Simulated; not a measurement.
Dynamic dipole polarisability and lines of the caesium ion Cs+, [Xe]. Method: scalar-relativistic Kohn-Sham, LDA (Slater exchange, Perdew-Wang correlation), spin-polarised, spherical densities, finite nucleus; Fermi nuclear charge, rms radius of each element as measured or else 0.836 A^(1/3) + 0.57 fm; computed with a radial shooting solver on a logarithmic mesh with Libxc functionals. Time-dependent linear response with the Hartree and adiabatic LDA kernel, continuum included through the Sternheimer equations, no spin-orbit coupling, so fine structure and intercombination lines are absent. Lines are the poles of the dipole polarisability below minus the highest occupied eigenvalue, found on a grid refined at the orbital gaps; the lowest seven at most are given, and weak or close lines can be missed. The first line takes the name of the lowest orbital gap if no other gap lies below it; otherwise a line is named after a gap within 0.6 % of it, if that gap stands alone.

photon energy (eV)  alpha (bohr^3)
0                            16.22
0.309                        16.22
1.546                        16.34
2.782                        16.63
4.018                        17.11
5.255                        17.82
6.491                        18.84
7.728                        20.27
8.964                        22.36
10.201                       25.62
11.437                       31.58
12.674                       52.10
13.910                       20.79
15.147                       65.76
16.383                      -172.8
17.619                       95.01

Lines (eV, oscillator strength): 13.241 (93.64 nm, 5p-6s), f = 0.457; 16.125 (76.89 nm, unassigned), f = 2.23; 16.990 (72.98 nm, 5p-7s), f = 0.109; 17.686 (70.10 nm, unassigned), f = 0.321; 17.860 (69.42 nm, unassigned), f = 0.0412. Higher lines, where found, are left out when the end of the mesh affects them. Those listed give 58 % of the static polarisability (sum of f/w^2). Orbital energy gaps for comparison: 5p-6s 13.183 eV; 5p-5d 14.359 eV; 5p-7s 16.974 eV; 5p-6d 17.482 eV; 5p-8s 17.854 eV. At laser wavelengths: 1550 nm 16.25, 1064 nm 16.29, 780 nm 16.35, 532 nm 16.51, 355 nm 16.88, 266 nm 17.45, 193 nm 18.77 bohr^3.

Time and hardware: the calculation behind this took 11 s of wall time on one thread (processor not recorded).
